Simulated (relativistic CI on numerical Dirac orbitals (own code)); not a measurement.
Radial Dirac CI calculation of At6+: levels, rates and radial parameters.

Command:

```sh
python run_levels.py task.json out
```

Input:

```
atom At  Z=85  charge=6  electrons=79
nucleus A=210  rms_radius_fm=5.5391
hamiltonian dirac-coulomb  breit=on  qed=on  c_scale=1
orbitals kli  potential=per-configuration
slater_scale 1
correlation none
mixing on
configurations
  [Xe] 4f14 5d10 6s
  [Xe] 4f14 5d10 6p
  [Xe] 4f14 5d10 6d
  [Xe] 4f14 5d9 6s2
  [Xe] 4f14 5d10 6f
  [Xe] 4f14 5d10 5f
  [Xe] 4f14 5d9 5f 6s
  [Xe] 4f14 5d10 6g
  [Xe] 4f14 5d10 7s
  [Xe] 4f14 5d8 6s 6p2
  [Xe] 4f14 5d9 6s 6p
  [Xe] 4f14 5d10 7p
  [Xe] 4f14 5d9 6p2
  [Xe] 4f14 5d9 5g 6s
  [Xe] 4f14 5d10 7d
  [Xe] 4f14 5d10 8s
  [Xe] 4f14 5d8 6s2 6p
  [Xe] 4f14 5d10 5g
  [Xe] 4f14 5d8 5f2 6s
  [Xe] 4f14 5d10 8p
  [Xe] 4f14 5d9 5f 6p
  [Xe] 4f14 5d8 6s 6d2
  [Xe] 4f14 5d9 6p 6d
  [Xe] 4f14 5d10 8d
  [Xe] 4f14 5d9 6s 7s
  [Xe] 4f14 5d9 6s 6d
  [Xe] 4f14 5d9 6s 7p
  [Xe] 4f14 5d8 5f 6s2
  [Xe] 4f14 5d8 6s2 6d
  [Xe] 4f14 5d9 5f2
  [Xe] 4f14 5d9 5f 6d
  [Xe] 4f14 5d9 6p 6f
  [Xe] 4f14 5d9 6d2
  [Xe] 4f14 5d9 6s 6f
  [Xe] 4f14 5d9 5g 6p
  [Xe] 4f14 5d9 6s 7d
  [Xe] 4f14 5d9 6p 6g
  [Xe] 4f14 5d9 6s 8s
  [Xe] 4f14 5d8 5g 6s2
  [Xe] 4f14 5d9 6s 8p
end
```

Hardware: one thread of Neoverse-V1, on a shared host. Rates were computed among at most 60 levels.

(1) How large is the problem, and how long does it take?

Answers

(1) 3154 determinants at the lowest M give 3154 levels; 382 SCF iterations in all; about 7.4 s of CPU and 0.16 GiB at the peak.
